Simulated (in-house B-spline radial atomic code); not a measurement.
## Ionising Fr4+ with different functionals

Computed with an all-electron radial atomic-structure program (B-spline basis): scalar-relativistic (spin-free X2C) Hamiltonian, Fermi nucleus of rms radius 5.6951 fm, spin-polarised at highest spin, spherical fractional occupations for the functionals, the average over the highest-spin determinants for Hartree-Fock. The ionisation energy is the difference of two self-consistent energies, [Xe] 4f14 5d10 6s2 6p3 → [Xe] 4f14 5d10 6s2 6p2, without Breit or QED terms; ε is the level of the shell that loses the electron (its least bound occupied spin orbital). There is no spin-orbit coupling in this Hamiltonian.

Hybrids are left out here: with spherical fractional occupations of an open shell their exact exchange keeps a self-interaction that integer-occupation calculations don't have.

```csv
method,rung,ΔSCF (eV),-ε(6p) (eV)
Hartree-Fock,Hartree-Fock,53.65,53.97
LDA VWN5,LDA,54.15,48.74
LDA PW92,LDA,54.14,48.73
LDA exchange-only,LDA,52.99,47.62
PBE,GGA,53.95,48.60
PBEsol,GGA,54.03,48.66
BLYP,GGA,53.69,48.28
RPBE,GGA,53.91,48.58
PW91,GGA,54.03,48.67
BP86,GGA,54.06,48.68
AM05,GGA,54.01,48.63
OLYP,GGA,54.02,48.66
TPSS,meta-GGA,53.98,48.68
SCAN,meta-GGA,54.55,49.27
r2SCAN,meta-GGA,54.44,49.17
revTPSS,meta-GGA,54.05,48.76
```

Problem. How do they compare with the NIST value?

Solution. NIST lists 50 eV ± 1.9 (tabulated theory, ground level to ground level). Errors run from +2.99 to +4.55 eV. The correlated functionals all miss on the same side by more than they spread, so the cause is common to them (spin-orbit coupling, Breit-QED terms, multiplet and fine-structure energies, or a listed next ion that isn't the cheapest removal here) and closeness doesn't rank the functionals. Hartree-Fock also lacks correlation.

Time and hardware: 16 timed runs behind this took 0.43 to 0.77 s of wall time each (median 0.49 s), on one thread (processor not recorded).
